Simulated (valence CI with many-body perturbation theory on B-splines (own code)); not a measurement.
Ac²⁵⁺: one-electron terms

Computed by relativistic CI+MBPT: four valence electrons over a frozen Dirac-Fock core [Kr] 4d10 4f14, a basis of 11 s, 11 p, 9 d, 7 f, 5 g, 2 h, 1 i functions for each j, with the one-electron correlation potential Σ1 (screened to all orders), the two-electron term Σ2, the three-electron term Σ3, Breit, model QED; selected single and double excitations, second order for the rest (own B-spline code, finite nucleus).

No measured spectrum was set against this ion. As an estimate, levels hold to about 250 cm⁻¹ or 0.2 % of their energy and the worst to 1 %, as in measured heavy ions of charge 2 to 7. The list stops below the first excitations out of the core.

These are the spectroscopic orbitals of the CI (the correlating ones are not listed), shaped by the core and the other valence electrons. h is the expectation value of the core's Dirac-Fock operator, without the valence repulsion; Σ1 is computed up to l = 3 at one energy for each symmetry, that of its lowest orbital but kept below the first core excitation, so for empty shells it is not the orbital's own correlation shift; Breit and QED include the response of the core.

| Orbital | h (hartree) | Σ1 (cm⁻¹) | Breit (cm⁻¹) | QED (cm⁻¹) | ⟨r⟩ (bohr) |
| --- | --- | --- | --- | --- | --- |
| 5s1/2 | -34.03 | -24443 | 6404 | 5348 | 0.6686 |
| 6s1/2 | -20.326 | -7887 | 2777 | 2316 | 1.125 |
| 7s1/2 | -13.577 | -3683 | 1436 | 1216 | 1.697 |
| 8s1/2 | -9.7236 | -2071 | 855 | 725 | 2.381 |
| 5p1/2 | -31.743 | -23866 | 9732 | 506 | 0.6871 |
| 6p1/2 | -19.206 | -7747 | 4219 | 217 | 1.164 |
| 7p1/2 | -12.95 | -3722 | 2235 | 117 | 1.752 |
| 8p1/2 | -9.3372 | -2123 | 1349 | 70.9 | 2.453 |
| 5p3/2 | -29.597 | -18750 | 4900 | 794 | 0.7405 |
| 6p3/2 | -18.21 | -6523 | 2205 | 357 | 1.231 |
| 7p3/2 | -12.399 | -3227 | 1359 | 196 | 1.832 |
| 8p3/2 | -8.999 | -1871 | 830 | 120 | 2.547 |
| 5d3/2 | -26 | -15342 | 3385 | -216 | 0.7835 |
| 6d3/2 | -16.411 | -5803 | 1599 | -101 | 1.309 |
| 7d3/2 | -11.369 | -3023 | 908 | -57.1 | 1.942 |
| 5d5/2 | -25.597 | -14382 | 2128 | -26.2 | 0.7981 |
| 6d5/2 | -16.214 | -5528 | 1004 | -12.1 | 1.327 |
| 7d5/2 | -11.257 | -2894 | 584 | -6.7 | 1.963 |
| 5f5/2 | -21.24 | -10618 | 743 | -162 | 0.8720 |
| 6f5/2 | -14.036 | -4755 | 410 | -85.1 | 1.444 |
| 5f7/2 | -21.142 | -10341 | 207 | -98.6 | 0.8773 |
| 6f7/2 | -13.985 | -4638 | 111 | -52.0 | 1.450 |
| 5g7/2 | -17.342 |  | 84.3 | -14.4 | 0.9523 |
| 5g9/2 | -17.339 |  | -61.3 | -4.0 | 0.9528 |

Among the shells of the start configuration 5s2 5p2, Σ1 is largest in size for 5s1/2, where it is 0.33 % of h.

Lowest root of each symmetry, sizes in configuration state functions:

```csv
J,Parity,Roots,Reference,Variational,Second order,Change by selected CI (cm⁻¹),Change by second order (cm⁻¹)
0,even,2,33,4853,52256,-5936,-5
1,even,1,67,7628,120582,-4925,-13
2,even,2,100,12508,196794,-5471,-16
1,odd,2,65,14299,170735,-6228,-14
2,odd,2,77,16377,213992,-4571,-19
```

Time and hardware: the calculation behind this took 96 s of wall time on one thread of Intel Xeon Platinum 8581C (Emerald Rapids). The host was shared, so the time is rough.
